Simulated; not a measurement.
Reaction (ligand exchange at the Si–O bond): `NBO[SiH3]` + `NC(O)O` → `NC(O)O[SiH3]` + `NBO`

Computed with an electronic-structure code on PBE0-D4/def2-TZVP structures; ΔE is electronic, products minus reactants. CBS: MP2 limit from def2 TZ/QZ plus the TZ coupled-cluster correction, frozen cores. This one scheme is used for every species. Functionals use def2-TZVPP. B3LYP here is the variant with VWN-RPA as its local correlation; programs differ in this. One conformer a species, not always the lowest.

`NBO[SiH3]`:

Cartesian coordinates in Å:
```
N -0.484 2.100 -0.087
B 0.138 0.898 0.252
O -0.314 -0.271 -0.302
Si 0.162 -1.833 -0.142
H -0.194 2.984 0.288
H -1.259 2.149 -0.728
H 1.060 0.901 1.023
H -0.980 -2.634 0.368
H 0.564 -2.353 -1.473
H 1.307 -1.942 0.801
```

`NC(O)O`:

```xyz
9

N     0.969    0.576    0.327
C    -0.317    0.049   -0.016
O    -0.418   -1.154    0.689
O    -0.408   -0.123   -1.393
H     1.132    0.497    1.322
H     1.043    1.545    0.051
H    -1.168    0.704    0.232
H    -1.256   -1.557    0.447
H     0.423   -0.537   -1.659
```

`NC(O)O[SiH3]`:

Cartesian coordinates in Å:
```
N -1.744 0.738 0.737
C -0.544 -0.008 0.582
O 0.523 0.677 1.176
O -0.192 -0.204 -0.755
Si 1.337 -0.630 -1.233
H -1.696 1.579 0.172
H -2.546 0.196 0.440
H -0.688 -0.991 1.056
H 0.228 0.970 2.043
H 1.860 -1.731 -0.381
H 1.176 -1.103 -2.630
H 2.286 0.509 -1.206
```

`NBO`:

Z-matrix (Å, degrees):
```
N
B 1 1.397
H 1 1.003 2 122.7
H 1 1.006 2 122.6 3 -180.0
O 2 1.371 1 118.7 3 -180.0
H 2 1.202 1 119.9 3 -0.0
H 5 0.957 2 112.5 1 -180.0
```

| level | ΔE (kcal/mol) | difference from CCSD(T)/CBS |
| --- | --- | --- |
| r2SCAN-D4 | 1.2 | -0.4 |
| PBE0-D4 | 1.3 | -0.3 |
| B3LYP-D4 | 1.3 | -0.3 |
| ωB97M-V | 1.1 | -0.5 |
| B2PLYP | 1.7 | 0.1 |
| r2SCAN | 1.3 | -0.3 |
| B3LYP | 2.0 | 0.4 |
| HF/def2-TZVPP | 2.5 | 0.9 |
| MP2/def2-TZVPP | 1.3 | -0.3 |
| SCS-MP2/def2-TZVPP | 1.6 | 0.0 |
| CCSD/def2-TZVPP | 1.7 | 0.1 |
| CCSD(T)/def2-TZVPP | 1.5 | -0.1 |
| HF/def2-QZVPP | 2.6 | 1.0 |
| SCS-MP2/def2-QZVPP | 1.7 | 0.1 |
| HF/CBS(def2) | 2.6 | 1.0 |
| CCSD/CBS(def2) | 1.7 | 0.1 |
| CCSD(T)/CBS | 1.6 | 0 |

Largest T1 diagnostic among the species: 0.012.

In def2-TZVPP, CCSD(T) changes the Hartree–Fock value by −1.0 kcal/mol (the triples alone add −0.2 kcal/mol) and MP2 changes it by −1.2 kcal/mol.

CCSD(T)/CBS has its own doubt, a few kJ/mol and more with outer-core shells, so smaller differences from it don't rank the levels.

Wall-clock times of runs on species here (7 to 12 atoms): PBE0-D4/def2-TZVPP single point (4 runs), 1.8 to 2.5 s each on 2 to 4 threads; r2SCAN-D4/def2-TZVPP single point (4 runs), 2.9 to 4.1 s each on 2 to 4 threads; CCSD(T)/def2-QZVPP single point, 6.5 s on one NVIDIA H100 GPU, with 2 threads; wB97M-V/def2-TZVPP single point (4 runs), 5 to 9.5 s each on 2 to 4 threads; PBE0-D4/def2-TZVP relaxation (4 runs), 15 to 36 s each on 2 to 4 threads; PBE0-D4/def2-TZVP vibrational analysis (3 runs), 62 to 96 s each on 2 threads. They ran on AMD EPYC 7R13 or Arm Neoverse V2 (where recorded). Some hosts and some GPUs were shared, so the times are rough. The program was a development build.
